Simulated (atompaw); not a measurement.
# Building the PAW (atompaw) potential for indium (In) (LDA (PW92), scalar-relativistic).

| Property | Result |
| --- | --- |
| Element | indium |
| Generator | atompaw 4.2.0.5 |
| Type | PAW |
| Functional | LDA (PW92) |
| Relativity | scalar-relativistic |
| Frozen core | [Kr] 4d10 |
| Valence charge | 3 |
| Reference configuration | 5s2 5p1 |
| Partial waves | 5s (bound): rc 2.80 bohr; 5s channel at -0.2 Ry: rc 2.80 bohr; 5p (bound): rc 2.80 bohr; 5p channel at 1.05 Ry: rc 2.80 bohr; 5d channel at 0.05 Ry: rc 2.80 bohr; 5d channel at 2.25 Ry: rc 2.80 bohr |
| Local potential | troulliermartins scheme with l = 3 at 0 Ry, radius 1.85 bohr |
| Core correction | smooth core density matched at 1.90 bohr |
| Augmentation charge | sinc compensation charge, radius 2.80 bohr; PAW radius 2.80 bohr; waves and projectors: custom rrkj vanderbiltortho |

All-electron outer shells of the reference configuration (LDA (PW92), scalar-relativistic, ld1.x):

```csv
shell,level (eV),outermost node (bohr),outermost maximum (bohr)
4p,-78.05,0.42,0.82
4d,-18.72,0.40,0.94
5s,-8.48,1.02,2.13
5p,-2.70,1.14,2.85
```

Is a potential produced?

No. atompaw 4.2.0.5 stopped with "atompaw: The overlap operator has at least one negative eigenvalue!": the overlap operator built from these waves and projectors is not positive definite.

The atompaw run behind this lasted 3.2 s of wall time on one thread (processor not recorded).
